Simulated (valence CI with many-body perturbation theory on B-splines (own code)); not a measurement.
Fr24+: what the settings do

Computed by configuration interaction combined with many-body perturbation theory (CI+MBPT): three valence electrons over a frozen Dirac-Fock core [Kr] 4d10 4f14, a basis of 6 s, 6 p, 5 d, 3 f, 1 g functions for each j, with the one-electron correlation potential Σ1 (screened to all orders), the two-electron term Σ2, the three-electron term Σ3, Breit, model QED; selected single and double excitations, second order for the rest, scaled by the run's own slope (own B-spline code, finite nucleus).

No measured levels were compared; by estimate levels hold to about 250 cm⁻¹ or 0.2 % of their energy and the worst to 1 %, as in measured heavy ions of charge 2 to 7. The list stops below the first excitations out of the core.

The reference run has the lowest level (5s^2 5p1/2) J=1/2 and an ionisation energy of 707.598 eV. Its largest variational space holds 1780 state functions.

Levels are named by their leading jj configuration (3d3/2^4 stands for four electrons in 3d with j = 3/2), which in mixed levels can hold well under half, so a name can repeat and another be missing. Letters in brackets count levels of one name in rising energy.

Changed runs:
A. correlating orbitals by l 3 3 3 2 1 → 4 4 3 0 0
B. three-electron term on → off
C. averaging of valence orbitals over low configurations on → off
D. scale of Σ1 1 → 3 (bad on purpose)

Excitation energies of the reference run in cm⁻¹, and shifts in cm⁻¹:

| Level | Reference | A | B | C | D |
| --- | --- | --- | --- | --- | --- |
| (5s^2 5p3/2) J=3/2 | 383798 | -39 | -20 | +0.3 | +9947 |
| (5s 5p1/2^2) J=1/2 | 453718 | +30 | -12 | +4.6 | +1408 |
| (5s 5p1/2 5p3/2) J=3/2 [a] | 781576 | -408 | -93 | +13 | +11029 |
| (5s 5p1/2 5p3/2) J=5/2 | 818228 | -26 | -55 | +10 | +11231 |
| (5s 5p1/2 5p3/2) J=3/2 [b] | 867128 | +261 | -8.5 | +6.8 |  |
| Ionisation energy (eV) | 707.598 | -0.047 | +0.026 | +0.00068 | +5.806 |

A blank means that the level has no clear partner in that run.

Time and hardware: 5 timed runs behind this needed 68 to 73 s of wall time each (median 70 s), on one thread of Arm Neoverse V2. The hosts were shared, so the times are rough.
